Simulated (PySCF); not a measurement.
PySCF input for C2H6NO, SMILES CC(N)=[OH+], charge +1, PBE/def2-TZVP. The structure is a stationary point at B3LYP-D3(BJ)/def2-SVP. The isomer is the one that the SMILES or the coordinates give; other isomers of the formula were not compared. One conformer was computed; it need not be the lowest.

```python
import numpy as np
from pyscf import gto, scf, dft, lo
from pyscf.data import radii
from pyscf.prop.polarizability import rks as pol

mol = gto.M(
    atom='''
    C    -0.38164564   -1.37217195   -0.00000000
    C     0.01530049    0.06048038    0.00000000
    N    -0.85722493    1.03076834    0.00000000
    O     1.26355790    0.42082834   -0.00000000
    H     0.03892732   -1.86652428    0.89192776
    H    -1.47100950   -1.50033207    0.00000000
    H     0.03892731   -1.86652428   -0.89192776
    H    -0.54818483    2.00447703   -0.00000000
    H    -1.85661148    0.84264623   -0.00000000
    H     1.88813338   -0.32559831    0.00000000
    ''',
    basis='def2-TZVP',
    charge=1,
    spin=0,
    symmetry=True,
    max_memory=1600,
    verbose=4,
)
mf = dft.RKS(mol, xc='pbe').density_fit(auxbasis='def2-universal-jkfit')
mf.grids.level = 3
mf.conv_tol = 1e-10
mf.max_cycle = 100
mf.kernel()
mf.analyze()

dm = mf.make_rdm1()
dma, dmb = (dm[0], dm[1]) if dm.ndim == 3 else (dm / 2, dm / 2)
S, Zs, sl = mol.intor('int1e_ovlp'), mol.atom_charges(), mol.aoslice_by_atom()[:, 2:]
def atom_sum(d, blocks=sl):
    return np.array([d[p0:p1].sum() for p0, p1 in blocks])
pop = {'Mulliken': (atom_sum(np.diag(dma @ S)), atom_sum(np.diag(dmb @ S)))}
for name, c in (('lowdin', lo.orth_ao(mol, 'lowdin', pre_orth_ao=None)), ('meta_lowdin', lo.orth_ao(mol, 'meta_lowdin'))):
    c = S @ c
    pop[name] = (atom_sum(np.diag(c.T @ dma @ c)), atom_sum(np.diag(c.T @ dmb @ c)))
orbo = mf.mo_coeff[:, mf.mo_occ > 0]
c = S @ lo.vec_lowdin(lo.iao.iao(mol, orbo), S)
ref = lo.iao.reference_mol(mol).aoslice_by_atom()[:, 2:]
pop['IAO'] = (atom_sum(np.diag(c.T @ dma @ c), ref), atom_sum(np.diag(c.T @ dmb @ c), ref))
for name, (a, b) in pop.items():
    print(name, 'charges', (Zs - a - b).round(4), 'spin', (a - b).round(4))
PS, RS = (dma + dmb) @ S, (dma - dmb) @ S
mayer = np.array([[(PS[a:b, c:d] * PS[c:d, a:b].T + RS[a:b, c:d] * RS[c:d, a:b].T).sum() for c, d in sl] for a, b in sl])
c = S @ lo.orth_ao(mol, 'lowdin', pre_orth_ao=None)
wa, wb = c.T @ dma @ c, c.T @ dmb @ c
wiberg = np.array([[2 * (wa[a:b, e:f]**2 + wb[a:b, e:f]**2).sum() for e, f in sl] for a, b in sl])
for i in range(mol.natm):
    for j in range(i):
        if max(mayer[i, j], wiberg[i, j]) > 0.1:
            print(f'bond order {mol.atom_symbol(j)}{j + 1}-{mol.atom_symbol(i)}{i + 1}: Mayer {mayer[i, j]:.3f}, Wiberg (Lowdin) {wiberg[i, j]:.3f}')
# multipoles about the centre of nuclear charge
Zn = np.array([gto.charge(mol.atom_pure_symbol(i)) for i in range(mol.natm)])
O = Zn @ mol.atom_coords() / Zn.sum()
R = mol.atom_coords() - O
with mol.with_common_orig(O):
    r, rr = mol.intor('int1e_r'), mol.intor('int1e_rr').reshape(3, 3, mol.nao, mol.nao)
dip = (Zs @ R - np.einsum('xij,ij->x', r, dma + dmb)) * 2.541746473
q2 = np.einsum('a,ax,ay->xy', Zs, R, R) - np.einsum('xyij,ij->xy', rr, dma + dmb)
quad = (1.5 * q2 - 0.5 * np.trace(q2) * np.eye(3)) * 1.3450342
print('dipole / D', dip.round(4), 'traceless quadrupole (Buckingham) / D A', quad.round(4))
# charges fitted to the electrostatic potential on shells of 1.4 to 2.0 van der Waals radii
rv = radii.VDW[Zn]
leb = dft.LebedevGrid.MakeAngularGrid(50)[:, :3]
pts = np.vstack([p for s in (1.4, 1.6, 1.8, 2.0) for i in range(mol.natm) for p in [mol.atom_coord(i) + s * rv[i] * leb]
                 for p in [p[(np.linalg.norm(p[:, None] - mol.atom_coords(), axis=2) >= s * rv - 1e-6).all(1)]]])
A = 1 / np.linalg.norm(pts[:, None] - mol.atom_coords(), axis=2)
V = A @ Zs - np.hstack([np.einsum('gij,ij->g', mol.intor('int1e_grids', grids=p), dma + dmb) for p in np.array_split(pts, 40)])
n = mol.natm
esp = np.linalg.solve(np.block([[A.T @ A, np.ones((n, 1))], [np.ones((1, n)), np.zeros((1, 1))]]), np.r_[A.T @ V, mol.charge])[:n]
print('ESP charges', esp.round(4))
p = pol.Polarizability(mf)
p.max_cycle_cphf = 60
try:
    alpha = p.polarizability()
except RuntimeError as err:
    print('polarisability failed:', err)
```

It prints:

```
[...]
MO #78 (A' #56), energy= 1.60548420183393 occ= 0
MO #79 (A" #23), energy= 1.63127456039793 occ= 0
MO #80 (A' #57), energy= 1.66507445413382 occ= 0
MO #81 (A' #58), energy= 1.73304696981863 occ= 0
MO #82 (A" #24), energy= 1.77684151896924 occ= 0
MO #83 (A' #59), energy= 1.81426515280326 occ= 0
MO #84 (A' #60), energy= 1.82810238490747 occ= 0
MO #85 (A" #25), energy= 1.86803167404887 occ= 0
MO #86 (A" #26), energy= 1.95664992096882 occ= 0
MO #87 (A' #61), energy= 1.95936437103034 occ= 0
MO #88 (A' #62), energy= 1.99187687988726 occ= 0
MO #89 (A" #27), energy= 2.049420386681 occ= 0
MO #90 (A' #63), energy= 2.0753294991652 occ= 0
MO #91 (A' #64), energy= 2.10154461407355 occ= 0
MO #92 (A' #65), energy= 2.14552058135037 occ= 0
MO #93 (A" #28), energy= 2.20007287410702 occ= 0
MO #94 (A' #66), energy= 2.2442093235355 occ= 0
MO #95 (A" #29), energy= 2.24893374831555 occ= 0
MO #96 (A' #67), energy= 2.27306484276112 occ= 0
MO #97 (A' #68), energy= 2.30348928311143 occ= 0
MO #98 (A" #30), energy= 2.38012924136166 occ= 0
MO #99 (A' #69), energy= 2.40553986464551 occ= 0
MO #100 (A' #70), energy= 2.47959859669612 occ= 0
MO #101 (A" #31), energy= 2.49103291004294 occ= 0
MO #102 (A' #71), energy= 2.56072036722014 occ= 0
MO #103 (A' #72), energy= 2.59320010344334 occ= 0
MO #104 (A" #32), energy= 2.60784676470633 occ= 0
MO #105 (A' #73), energy= 2.67932729340598 occ= 0
MO #106 (A' #74), energy= 2.70347678082775 occ= 0
MO #107 (A' #75), energy= 2.76988408047129 occ= 0
MO #108 (A" #33), energy= 2.78238167567092 occ= 0
MO #109 (A' #76), energy= 2.82101280999087 occ= 0
MO #110 (A" #34), energy= 2.8253126916669 occ= 0
MO #111 (A' #77), energy= 2.85005753757592 occ= 0
MO #112 (A' #78), energy= 2.89865992749983 occ= 0
MO #113 (A" #35), energy= 2.9297949033744 occ= 0
MO #114 (A' #79), energy= 3.02420048122635 occ= 0
MO #115 (A" #36), energy= 3.04454849052828 occ= 0
MO #116 (A' #80), energy= 3.08635721450764 occ= 0
MO #117 (A" #37), energy= 3.14551102577486 occ= 0
MO #118 (A' #81), energy= 3.1760527790715 occ= 0
MO #119 (A' #82), energy= 3.25076594441175 occ= 0
MO #120 (A' #83), energy= 3.32937165636309 occ= 0
MO #121 (A" #38), energy= 3.38440831513281 occ= 0
MO #122 (A' #84), energy= 3.46405543186789 occ= 0
MO #123 (A' #85), energy= 3.50133691056885 occ= 0
MO #124 (A" #39), energy= 3.55297212497629 occ= 0
MO #125 (A' #86), energy= 3.64829836900174 occ= 0
MO #126 (A' #87), energy= 3.70666518081409 occ= 0
MO #127 (A' #88), energy= 3.79390942444617 occ= 0
MO #128 (A" #40), energy= 3.92138662590129 occ= 0
MO #129 (A" #41), energy= 3.9712111856934 occ= 0
MO #130 (A' #89), energy= 4.02946926444163 occ= 0
MO #131 (A' #90), energy= 4.0704363073678 occ= 0
MO #132 (A' #91), energy= 4.15495923034823 occ= 0
MO #133 (A" #42), energy= 4.17038086973426 occ= 0
MO #134 (A" #43), energy= 4.31008780735979 occ= 0
MO #135 (A' #92), energy= 4.34294095484843 occ= 0
MO #136 (A" #44), energy= 4.40239659963834 occ= 0
MO #137 (A' #93), energy= 4.58082148219345 occ= 0
MO #138 (A" #45), energy= 4.71788387087488 occ= 0
MO #139 (A' #94), energy= 4.73154129981816 occ= 0
MO #140 (A' #95), energy= 4.82020417061746 occ= 0
MO #141 (A' #96), energy= 4.85688439602555 occ= 0
MO #142 (A' #97), energy= 4.91381962187192 occ= 0
MO #143 (A' #98), energy= 4.98183179804534 occ= 0
MO #144 (A" #46), energy= 4.98273670980753 occ= 0
MO #145 (A" #47), energy= 5.19348163179888 occ= 0
MO #146 (A' #99), energy= 5.23889355521581 occ= 0
MO #147 (A" #48), energy= 5.51934665294283 occ= 0
MO #148 (A' #100), energy= 5.5283956393912 occ= 0
MO #149 (A' #101), energy= 5.57510769573897 occ= 0
MO #150 (A' #102), energy= 6.02042210820223 occ= 0
MO #151 (A" #49), energy= 6.03527777641966 occ= 0
MO #152 (A' #103), energy= 6.09572499194873 occ= 0
MO #153 (A" #50), energy= 6.36240384232445 occ= 0
MO #154 (A' #104), energy= 6.39197557083142 occ= 0
MO #155 (A' #105), energy= 6.60549650261062 occ= 0
MO #156 (A' #106), energy= 6.88572831826047 occ= 0
MO #157 (A' #107), energy= 21.8255891004293 occ= 0
MO #158 (A' #108), energy= 22.6916994307976 occ= 0
MO #159 (A' #109), energy= 31.3957477560708 occ= 0
MO #160 (A' #110), energy= 43.1941551412248 occ= 0
 ** Mulliken pop on meta-lowdin orthogonal AOs  **
 ** Mulliken pop  **
pop of  0 C 1s            1.99985
pop of  0 C 2s            1.03536
pop of  0 C 3s            0.00269
pop of  0 C 4s            0.00140
pop of  0 C 5s            0.00007
pop of  0 C 2px           1.17073
pop of  0 C 2py           0.99740
pop of  0 C 2pz           1.15966
pop of  0 C 3px           0.00281
pop of  0 C 3py           0.00540
pop of  0 C 3pz           0.00281
pop of  0 C 4px           0.00039
pop of  0 C 4py           0.00073
pop of  0 C 4pz           0.00048
pop of  0 C 3dxy          0.00086
pop of  0 C 3dyz          0.00015
pop of  0 C 3dz^2         0.00137
pop of  0 C 3dxz          0.00165
pop of  0 C 3dx2-y2       0.00179
pop of  0 C 4dxy          0.00045
pop of  0 C 4dyz          0.00028
pop of  0 C 4dz^2         0.00007
pop of  0 C 4dxz          0.00011
pop of  0 C 4dx2-y2       0.00024
pop of  0 C 4f-3          0.00025
pop of  0 C 4f-2          0.00009
pop of  0 C 4f-1          0.00074
pop of  0 C 4f+0          0.00001
pop of  0 C 4f+1          0.00069
pop of  0 C 4f+2          0.00004
pop of  0 C 4f+3          0.00055
pop of  1 C 1s            1.99986
pop of  1 C 2s            0.90968
pop of  1 C 3s            0.00688
pop of  1 C 4s            0.00083
pop of  1 C 5s            0.00023
pop of  1 C 2px           0.81729
pop of  1 C 2py           0.99331
pop of  1 C 2pz           0.79557
pop of  1 C 3px           0.00893
pop of  1 C 3py           0.00743
pop of  1 C 3pz           0.00335
pop of  1 C 4px           0.00190
pop of  1 C 4py           0.00069
pop of  1 C 4pz           0.00022
pop of  1 C 3dxy          0.00270
pop of  1 C 3dyz          0.00179
pop of  1 C 3dz^2         0.00191
pop of  1 C 3dxz          0.00538
pop of  1 C 3dx2-y2       0.00145
pop of  1 C 4dxy          0.00069
pop of  1 C 4dyz          0.00013
pop of  1 C 4dz^2         0.00012
pop of  1 C 4dxz          0.00005
pop of  1 C 4dx2-y2       0.00061
pop of  1 C 4f-3          0.00047
pop of  1 C 4f-2          0.00003
pop of  1 C 4f-1          0.00074
pop of  1 C 4f+0          0.00063
pop of  1 C 4f+1          0.00083
pop of  1 C 4f+2          0.00003
pop of  1 C 4f+3          0.00066
pop of  2 N 1s            1.99989
pop of  2 N 2s            1.21893
pop of  2 N 3s            0.00388
pop of  2 N 4s            0.00123
pop of  2 N 5s            0.00005
pop of  2 N 2px           1.24792
pop of  2 N 2py           1.23731
pop of  2 N 2pz           1.52681
pop of  2 N 3px           0.00499
pop of  2 N 3py           0.00390
pop of  2 N 3pz           0.00546
pop of  2 N 4px           0.00128
pop of  2 N 4py           0.00091
pop of  2 N 4pz           0.00012
pop of  2 N 3dxy          0.00274
pop of  2 N 3dyz          0.00035
pop of  2 N 3dz^2         0.00321
pop of  2 N 3dxz          0.00024
pop of  2 N 3dx2-y2       0.00103
pop of  2 N 4dxy          0.00008
pop of  2 N 4dyz          0.00004
pop of  2 N 4dz^2         0.00027
pop of  2 N 4dxz          0.00002
pop of  2 N 4dx2-y2       0.00041
pop of  2 N 4f-3          0.00045
pop of  2 N 4f-2          0.00003
pop of  2 N 4f-1          0.00054
pop of  2 N 4f+0          0.00042
pop of  2 N 4f+1          0.00059
pop of  2 N 4f+2          0.00002
pop of  2 N 4f+3          0.00082
pop of  3 O 1s            1.99993
pop of  3 O 2s            1.58133
pop of  3 O 3s            0.00442
pop of  3 O 4s            0.00077
pop of  3 O 5s            0.00004
pop of  3 O 2px           1.30904
pop of  3 O 2py           1.68008
pop of  3 O 2pz           1.71944
pop of  3 O 3px           0.00828
pop of  3 O 3py           0.00360
pop of  3 O 3pz           0.00212
pop of  3 O 4px           0.00008
pop of  3 O 4py           0.00046
pop of  3 O 4pz           0.00018
pop of  3 O 3dxy          0.00380
pop of  3 O 3dyz          0.00224
pop of  3 O 3dz^2         0.00365
pop of  3 O 3dxz          0.00097
pop of  3 O 3dx2-y2       0.00360
pop of  3 O 4dxy          0.00022
pop of  3 O 4dyz          0.00016
pop of  3 O 4dz^2         0.00038
pop of  3 O 4dxz          0.00004
pop of  3 O 4dx2-y2       0.00023
pop of  3 O 4f-3          0.00031
pop of  3 O 4f-2          0.00001
pop of  3 O 4f-1          0.00024
pop of  3 O 4f+0          0.00018
pop of  3 O 4f+1          0.00027
pop of  3 O 4f+2          0.00005
pop of  3 O 4f+3          0.00037
pop of  4 H 1s            0.80596
pop of  4 H 2s            0.00564
pop of  4 H 3s            0.00319
pop of  4 H 2px           0.00005
pop of  4 H 2py           0.00033
pop of  4 H 2pz           0.00041
pop of  5 H 1s            0.82032
pop of  5 H 2s            0.00538
pop of  5 H 3s            0.00308
pop of  5 H 2px           0.00060
pop of  5 H 2py           0.00014
pop of  5 H 2pz           0.00001
pop of  6 H 1s            0.80596
pop of  6 H 2s            0.00564
pop of  6 H 3s            0.00319
pop of  6 H 2px           0.00005
pop of  6 H 2py           0.00033
pop of  6 H 2pz           0.00041
pop of  7 H 1s            0.68219
pop of  7 H 2s            0.00828
pop of  7 H 3s            0.00558
pop of  7 H 2px           0.00009
pop of  7 H 2py           0.00063
pop of  7 H 2pz           0.00066
pop of  8 H 1s            0.68218
pop of  8 H 2s            0.00756
pop of  8 H 3s            0.00549
pop of  8 H 2px           0.00065
pop of  8 H 2py           0.00006
pop of  8 H 2pz           0.00080
pop of  9 H 1s            0.58206
pop of  9 H 2s            0.00894
pop of  9 H 3s            0.00732
pop of  9 H 2px           0.00099
pop of  9 H 2py           0.00078
pop of  9 H 2pz           0.00118
 [note: PySCF takes these on meta-Lowdin orbitals]
 ** Mulliken atomic charges  **
charge of    0C =     -0.38913
charge of    1C =      0.43561
charge of    2N =     -0.26392
charge of    3O =     -0.32646
charge of    4H =      0.18443
charge of    5H =      0.17047
charge of    6H =      0.18443
charge of    7H =      0.30258
charge of    8H =      0.30327
charge of    9H =      0.39873

WARN: System has nonzero charge 1; the dipole moment is origin-dependent.
Location of origin: [0. 0. 0.]

Dipole moment(X, Y, Z, Debye): -1.00290, -0.34663,  0.00000
Mulliken charges [-0.3809  0.3094 -0.266  -0.2255  0.2044  0.1687  0.2044  0.3056  0.3038
  0.376 ] spin [0. 0. 0. 0. 0. 0. 0. 0. 0. 0.]
lowdin charges [-0.2264 -0.3647  0.1653  0.2502  0.1727  0.1586  0.1727  0.2174  0.2156
  0.2385] spin [0. 0. 0. 0. 0. 0. 0. 0. 0. 0.]
meta_lowdin charges [-0.3891  0.4356 -0.2639 -0.3265  0.1844  0.1705  0.1844  0.3026  0.3033
  0.3987] spin [0. 0. 0. 0. 0. 0. 0. 0. 0. 0.]
IAO charges [-0.4831  0.4559 -0.3543 -0.3522  0.2161  0.202   0.2161  0.3392  0.3397
  0.4205] spin [0. 0. 0. 0. 0. 0. 0. 0. 0. 0.]
bond order C1-C2: Mayer 1.050, Wiberg (Lowdin) 1.314
bond order C1-N3: Mayer 0.015, Wiberg (Lowdin) 0.167
bond order C2-N3: Mayer 1.556, Wiberg (Lowdin) 1.911
bond order C1-O4: Mayer 0.001, Wiberg (Lowdin) 0.138
bond order C2-O4: Mayer 1.405, Wiberg (Lowdin) 1.938
bond order N3-O4: Mayer 0.063, Wiberg (Lowdin) 0.213
bond order C1-H5: Mayer 0.914, Wiberg (Lowdin) 0.853
bond order C2-H5: Mayer 0.017, Wiberg (Lowdin) 0.103
bond order C1-H6: Mayer 0.947, Wiberg (Lowdin) 0.874
bond order C1-H7: Mayer 0.914, Wiberg (Lowdin) 0.853
bond order C2-H7: Mayer 0.017, Wiberg (Lowdin) 0.103
bond order C2-H8: Mayer 0.024, Wiberg (Lowdin) 0.114
bond order N3-H8: Mayer 0.866, Wiberg (Lowdin) 0.875
bond order C2-H9: Mayer 0.023, Wiberg (Lowdin) 0.112
bond order N3-H9: Mayer 0.878, Wiberg (Lowdin) 0.880
bond order C2-H10: Mayer 0.025, Wiberg (Lowdin) 0.116
bond order O4-H10: Mayer 0.835, Wiberg (Lowdin) 0.933
dipole / D [-1.0029 -0.3466  0.    ] traceless quadrupole (Buckingham) / D A [[  5.6561  -6.3961   0.    ]
 [ -6.3961   4.4858  -0.    ]
 [  0.      -0.     -10.1419]]
ESP charges [-0.6249  0.6172 -0.6267 -0.3938  0.2344  0.2435  0.2344  0.4409  0.4189
  0.4561]
Isotropic polarizability 33.6354853426
Polarizability anisotropy 14.5735472995
```

Self-consistency was reached. The polarizabilities are in bohr³. The anisotropy that PySCF prints is built from the diagonal elements of the tensor only; in this frame the xy element is −3.10 bohr³, so the full, rotation-invariant anisotropy is larger than the printed value.
